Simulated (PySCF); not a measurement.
All values below come from B3LYP-D3(BJ)/def2-TZVP // BP86-D3(BJ)/def2-SVP (PySCF). All species are isolated molecules in the gas phase. B3LYP has the VWN-RPA correlation part, as in Gaussian. 

Reference species: [Nb(Cl)4(CH3)] (neutral, multiplicity 1).

| Quantity | Result |
|---|---|
| mean distance from the central atom to its bonded neighbours | 2.284 Å |
| dipole moment | 1.37 D |

Changed species: [Nb(Cl)2(CH3)3] (3 of 5 Cl replaced by CH3; the reference has 1 of 5 Cl replaced by CH3).

Question: Give the shifts of the mean distance from the central atom to its bonded neighbours and dipole moment.

Answer: the mean distance from the central atom to its bonded neighbours falls by 0.052 Å, to 2.232 Å; the dipole moment rises by 0.29 D, to 1.66 D.
